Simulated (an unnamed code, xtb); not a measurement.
Zero-point energy: GFN2-xTB against B3LYP (VWN5) for 8 period-3 main-group species (kcal/mol; each level at its own relaxed geometries; xtb for GFN2-xTB; the unnamed code for the rest; where no basis is named, def2-TZVP; DFT functionals carry a dispersion term only where D3 is named).

```tsv
species	quantity	GFN2-xTB	PBE	B3LYP (VWN5)	GFN2-xTB − B3LYP (VWN5)
H6O2Si2 (SMILES O[SiH2][SiH2]O), singlet	harmonic zero-point energy	37.33	37.64	39.02	-1.69
C2H9FSi2 (SMILES C[C@@H]([SiH3])[SiH2]F), singlet	harmonic zero-point energy	61.30	60.98	62.89	-1.59
C2H5FSi (SMILES C=C(F)[SiH3]), singlet	harmonic zero-point energy	35.64	35.87	37.06	-1.42
CH6F2Si2 (SMILES FC(F)([SiH3])[SiH3]), singlet	harmonic zero-point energy	36.19	36.55	37.95	-1.76
C3H10Si (SMILES CC[SiH2]C), singlet	harmonic zero-point energy	73.83	72.48	74.42	-0.59
CH6Cl2Si2 (SMILES C[Si]([SiH3])(Cl)Cl), singlet	harmonic zero-point energy	39.97	39.95	41.14	-1.17
C2H6OSi2 (SMILES C1=C[SiH2][SiH2]O1), singlet	harmonic zero-point energy	42.95	43.37	44.84	-1.90
CH8Si3, [SiH2]=C([SiH3])[SiH3] (C2v), singlet	harmonic zero-point energy	42.46	44.08	45.73	-3.27
```

Over these rows GFN2-xTB lies above B3LYP (VWN5) in 0 and below it in 8. Mean signed difference -1.67 kcal/mol (median -1.64), mean absolute 1.67 kcal/mol. Range: -3.27 (CH8Si3, [SiH2]=C([SiH3])[SiH3] (C2v), singlet) to -0.59 (C3H10Si (SMILES CC[SiH2]C), singlet); the mean absolute value is 3.5 % of the mean B3LYP (VWN5) value.

B3LYP (VWN5) is itself an approximate functional, so these are differences between two approximations. How the rows were picked: each rests on the lowest structure that B3LYP (VWN5) found for a species, here main-group singlets alone, and only if it has the bonds drawn (isomer and cluster sets apart). 98 such values of this class stand on points that pass the checks (modes over 15 cm⁻¹, clear bonding, no singlet with degenerate open orbitals and, where defined, T1 under 0.022 for singlets or 0.03 for open shells and <S²> within 0.1 of the pure value); species with a large T1 in CCSD(T) are not taken. For 55 of them GFN2-xTB reaches like points (same bonds, angles within 12°, torsions within 30°, angle sums at three-coordinate atoms within 8°) that pass too; the other 43 are left out, so the spread may be understated. These 8, one a species, are a random draw from those not tabulated elsewhere. Differences are taken before rounding.
